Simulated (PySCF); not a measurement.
Identify the unknown among the candidates.

All candidates are CH11NOSi3.

| technique | computed result |
| --- | --- |
| Dipole | 1.71 D [CAM-B3LYP/def2-SVPD] |
| Polarisability | 105.9 au [CAM-B3LYP/def2-SVPD] |
| Valence photoelectron | vertical ionisation energy: 9.49 eV [ΔSCF CAM-B3LYP/def2-SVPD] |
| UV, first state | lowest singlet excitation: 6.66 eV (186 nm, f = 0.051) [TDDFT CAM-B3LYP/def2-SVPD] |
| 1H NMR | chemical shifts (computed TMS as zero) by class: 4.86 (3 H), 3.17 (3 H), 1.17 (2 H), 0.30 (3 H) ppm [GIAO KT3/pcSseg-1] |
| 13C NMR | chemical shifts (computed TMS as zero) by class: 1.9 (1 C) ppm [GIAO KT3/pcSseg-1] |
| UV, strongest line | among the 10 lowest singlet transitions: S8 at 8.02 eV (155 nm, f = 0.284) [TDDFT CAM-B3LYP/def2-SVPD] |
| Triplet | lowest triplet excitation (Tamm–Dancoff): 6.12 eV [TDA CAM-B3LYP/def2-SVPD] |
| Rotational structure | rotational constants A, B, C: 2.221, 1.125, 0.971 GHz [PBE0-D3(BJ)/def2-SVP] |

Electronic properties: PySCF, gas phase, density fitting. Levels stand in brackets. Isolated species at its PBE0-D3(BJ)/def2-SVP geometry (one conformer only). Each NMR value is the plain mean over a class of atoms that symmetry, rotation or inversion makes alike.

Problem. Which candidate is it?
A. `CN[Si@H]([SiH3])O[SiH3]`
B. `C[Si@](N)([SiH3])O[SiH3]`
C. `CN[SiH2][SiH2]O[SiH3]`

Solution. B. It is `C[Si@](N)([SiH3])O[SiH3]`. Numbering: `[CH3:1][Si@:2]([NH2:3])([SiH3:4])[O:5][SiH3:6]`. Its formula, CH11NOSi3, gives 0 degrees of unsaturation, so no ring and no π bond. The one carbon: Si-methyl carbon [C1] (1.9 ppm). Hydrogen classes from least to most shielded: 3 H on an oxygen-bound silicon, Si6 (4.86 ppm), 3 H on an SiH3 silicon, Si4 (3.17 ppm), 2 H on a silicon-bound nitrogen, N3 (1.17 ppm), 3 H on an Si-methyl carbon, C1 (0.30 ppm). The first electron is taken from the HOMO, whose largest Löwdin shares are 0.24 on the SiH3 silicon, 0.18 on an oxygen-bound silicon, 0.15 on the siloxane oxygen and 0.15 on the silicon-bound nitrogen. The optimised geometry has point group C1 and is an asymmetric top.

The others, at the same levels:
- `CN[SiH2][SiH2]O[SiH3]` fails: its computed 13C shifts are 36.5 (1 C) ppm, 1H shifts are 5.22 (2 H), 4.82 (3 H), 4.78 (2 H), 2.78 (3 H), -0.84 (1 H) ppm and lowest singlet excitation is 5.56 eV (223 nm, f = 0.003) (against 6.66 eV).
- `CN[Si@H]([SiH3])O[SiH3]` fails: its computed lowest singlet excitation is 6.00 eV (207 nm, f = 0.010) (against 6.66 eV), vertical ionisation energy is 9.05 eV (against 9.49 eV) and lowest triplet excitation (Tamm–Dancoff) is 5.65 eV (against 6.12 eV).

Each candidate is one conformer, not necessarily the lowest. Dipoles, sizes and rotational constants follow the conformer. The torsions of the flexible species, by atom-mapped SMILES:
- `[CH3:1][Si@:2]([NH2:3])([SiH3:4])[O:5][SiH3:6]`: C1–Si2–O5–Si6 -120°, H–N3–Si2–C1 -167°, H–N3–Si2–C1 37°
- `[CH3:1][NH:2][SiH2:3][SiH2:4][O:5][SiH3:6]`: C1–N2–Si3–Si4 152°, N2–Si3–Si4–O5 -44°, Si3–Si4–O5–Si6 14°
- `[CH3:1][NH:2][Si@H:3]([SiH3:4])[O:5][SiH3:6]`: C1–N2–Si3–Si4 45°, N2–Si3–O5–Si6 -31°

Wall time of the runs with 17 atoms in the input: KT3/pcSseg-1 NMR shielding (2 runs), 30 to 36 s each; TDDFT CAM-B3LYP/def2-SVPD (3 runs), 2.1 to 3.2 min each; PBE0-D3(BJ)/def2-SVP geometry optimisation, 3.4 min. They ran on one thread (processor not recorded). Each time covers all that its run computed.
